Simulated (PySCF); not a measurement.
Intended: H3Si, charge +1, singlet, at a GFN2-xTB geometry (a state made from the parent by changing its charge), PySCF with MP2/def2-SVP.

Here is a job for PySCF.
```python
from pyscf import gto, scf, mp

mol = gto.M(
    atom='''
Si    0.00000000   -0.00000000   -0.00000000
H    -0.00225122    1.46487536   -0.01035909
H     1.26905148   -0.73079251   -0.03772063
H    -1.26680026   -0.73408285    0.04807972
''',
    basis='def2-svp',
    verbose=4,
)

mf = scf.RHF(mol)
mf.kernel()

pt = mp.MP2(mf)
pt.kernel()
print('E(MP2) = %.10f' % pt.e_tot)
```

Output, abridged:

```
Traceback (most recent call last):
  File "input.py", line 3, in <module>
  File "site-packages/pyscf/gto/mole.py", line 119, in M
  File "site-packages/pyscf/gto/mole.py", line 2604, in build
  File "site-packages/pyscf/gto/mole.py", line 2392, in nelec
RuntimeError: Electron number 17 and spin 0 are not consistent
Note mol.spin = 2S = Nalpha - Nbeta, not 2S+1
```

Find the mistake and give the fix.

The charge was left out. The program stops before any SCF cycle: `RuntimeError: Electron number 17 and spin 0 are not consistent`. Mend: charge=1.
```diff
     basis='def2-svp',
+    charge=1,
 )
```
The mended run converges to -290.34749 Eh.
